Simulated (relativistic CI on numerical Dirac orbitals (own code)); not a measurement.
## At6+: sensitivity of the levels to the model

Base calculation: Dirac-Coulomb-Breit CI, separate exchange-only KLI orbitals for each configuration, model QED (radiative potential, 1s self-energy scaled to tabulated hydrogen-like ionisation energies), unscaled Slater integrals.

Configuration list (outside the closed core [Xe] 4f14): 5d10.6s, 5d10.6p, 5d10.6d, 5d9.6s2, 5d10.6f, 5d10.5f, 5d9.6s.5f, 5d10.6g, 5d10.7s, 5d9.6s.6p, 5d10.7p, 5d9.6s.5g, 5d10.7d, 5d10.8s. Double excitations out of closed p, d and f shells are left out; levels of such configurations are missing from the list, as are those of other unlisted configurations, and high levels can miss mixing partners.

Variants: (1) valence Slater integrals scaled by 0.9; (2) QED terms removed. Shifts of the energy above 5d10.6s 2S_1/2, in cm⁻¹, for the lowest level and the first level of each name with at least 55 % of one term (blank where a level changes its place among those of its configuration and J or its character, or is not in the variant):

```csv
Level,Base,Δ(1),Δ(2)
5d10.6s 2S_1/2,0,0,0
5d10.6p 2P°_1/2,104115,+779,+614
5d10.6p 2P°_3/2,146918,+674,+590
5d9.6s2 2D_5/2,230817,+65,-823
5d9.6s2 2D_3/2,262492,+47,-884
5d10.5f 2F°_5/2,287368,+228,+686
5d10.5f 2F°_7/2,287955,+192,+682
5d10.6d 2D_3/2,292372,-65,+670
5d10.6d 2D_5/2,297886,-23,+673
5d9.6s.6p 4P°_5/2,313290,+2284,-185
5d10.7s 2S_1/2,326661,0,+435
5d9.6s.6p 4F°_3/2,347101,+1997,-259
5d9.6s.6p 4F°_9/2,357736,+1549,-208
5d9.6s.6p 4D°_1/2,359896,+1124,-229
5d9.6s.6p 4D°_7/2,367721,+536,-208
5d10.7p 2P°_1/2,367952,+171,+589
5d9.6s.6p 2P°_1/2,371686,+232,-189
5d10.7p 2P°_3/2,383164,+143,+581
5d9.6s.6p 4P°_1/2,389284,+1369,-281
5d9.6s.6p 2F°_7/2,394391,-973,-251
5d9.6s.6p 2D°_3/2,437345,-3695,-282
5d10.6f 2F°_5/2,441485,-67,+663
```

At this charge configurations can still be misplaced by up to about 7 % of their energy. Levels and lines within the n = 5 or 6 shells can be off by up to 10 % or somewhat more, and those that change n by about 2 %, since core polarisation is missing. Levels that differ in their count of f electrons can be misplaced by several ten thousand cm⁻¹, since the correlation energy of f electrons is missing or only estimated; rates across such gaps can be off by orders of magnitude.

Ionisation energy from the two ground configurations alone: base 85.06 eV; QED terms removed 85.14 eV. The NIST ASD value (theoretical) is 85.1 eV.

LS names give the leading component of a level, which can be under half, so a name can repeat, a term be missing and a line seem to break the LS rules.

Cost: 3 timed runs behind this took 1.4 to 1.5 s of wall time each, on one thread of Intel Xeon Platinum 8488C (Sapphire Rapids). The hosts were shared with other jobs.
